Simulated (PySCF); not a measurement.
## Field gradients at the hydrogen positions

Species: C₃H₅Cl₃OSi.
Z-matrix (Å and degrees, GFN2-xTB geometry), rows numbered from 1:
```
Cl
C   1  1.7129
C   2  1.3256  1  121.60
O   3  1.3465  2  124.91  1  -179.55
Si  4  1.6232  3  137.46  2    -3.31
Cl  5  2.0140  4  112.05  3    55.62
C   5  1.9156  4  112.44  3   -64.45
Cl  7  1.7891  5  109.68  4   -57.63
H   2  1.0784  1  114.93  3  -179.44
H   3  1.0823  2  122.41  1     0.16
H   5  1.4479  4   99.17  3   175.70
H   7  1.0876  5  112.56  4  -175.88
H   7  1.0897  5  113.48  4    60.97
```

Level: PBE0/pcSseg-1 (PySCF, non-relativistic); Q(2H) = 0.00286 b; rigid geometry, the same for H and D, with no vibrational averaging.

Question: Rank these positions by the coupling χzz of a deuteron there, largest first.
A. H9 (vinylic hydrogen)
B. H11 (Si–H hydrogen)
C. H13 (methylene hydrogen)
D. H10 (vinylic hydrogen)

Answer: A (221 kHz), D (211 kHz), C (206 kHz), B (113 kHz).

Question: Give the electric field gradient Vzz (the principal value of largest size), its asymmetry and the 2H coupling at each hydrogen.

Answer: 
| atom | bonded to | bond length (Å) | Vzz (au) | η | χzz (kHz) |
| --- | --- | --- | --- | --- | --- |
| H9 | C2 | 1.078 | 0.3282 | 0.14 | 221 |
| H10 | C3 | 1.082 | 0.3137 | 0.10 | 211 |
| H11 | Si5 | 1.448 | 0.1683 | 0.00 | 113 |
| H12 | C7 | 1.088 | 0.3094 | 0.06 | 208 |
| H13 | C7 | 1.090 | 0.3064 | 0.07 | 206 |

Question: Average by the element that carries the hydrogen.

Answer: on C: 211 kHz over 4 positions, mean bond length 1.085 Å; on Si: 113 kHz over 1 position, mean bond length 1.448 Å.

Isolated species at its GFN2-xTB geometry (one conformer only). GFN2-xTB bond lengths can be off by several hundredths of an ångström, more for odd bonds, and the gradients follow them. The basis is small and wasn't made for field gradients, so the couplings can be 20 % off.

Timing: the PBE0/pcSseg-1 NMR shielding run behind this (13 atoms in its input) took 50 s of wall time on one thread of Arm Neoverse V2, with a peak memory of 0.83 GiB. The host was shared with other jobs, which can slow a run.
